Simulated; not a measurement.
Values are calculated unless marked as measured or tabulated.
All-electron atom: Tc in [Ar] 3d10 4s2 4p5 4d6 5s2 (not the ground configuration). Code: a radial shooting solver on a logarithmic mesh with Libxc functionals. Model: scalar-relativistic Kohn-Sham, BLYP, spin-unpolarised, spherical densities, point nucleus.

Normalised radial functions P(r) = r R(r), r in bohr:

r,4s
0.001163,0.0426
0.001552,0.0550
0.002086,0.0711
0.002783,0.0905
0.003711,0.1140
0.00495,0.1413
0.006655,0.1724
0.008876,0.2030
0.01184,0.2289
0.01592,0.2417
0.02123,0.2284
0.02831,0.1750
0.03776,0.0695
0.05077,-0.0916
0.06772,-0.2679
0.09032,-0.3907
0.1214,-0.3552
0.162,-0.0975
0.216,0.3070
0.2881,0.6035
0.3874,0.4822
0.5167,-0.1018
0.6891,-0.8001
0.9265,-1.1361
1.236,-0.9322
1.648,-0.4956
2.198,-0.1698
2.955,-0.0334
3.942,-0.0037
5.257,-0.0002
7.068,0.0000
9.427,0.0000

4s: eigenvalue -74.797 eV, 3 radial nodes at r = 0.0434, 0.174, 0.496 bohr, <r> = 1.05 bohr, 90 % of the charge inside 1.53 bohr.

Cost: the calculation behind this took 0.15 s of wall time on one thread of Arm Neoverse N1. The host was shared, so the time is rough.
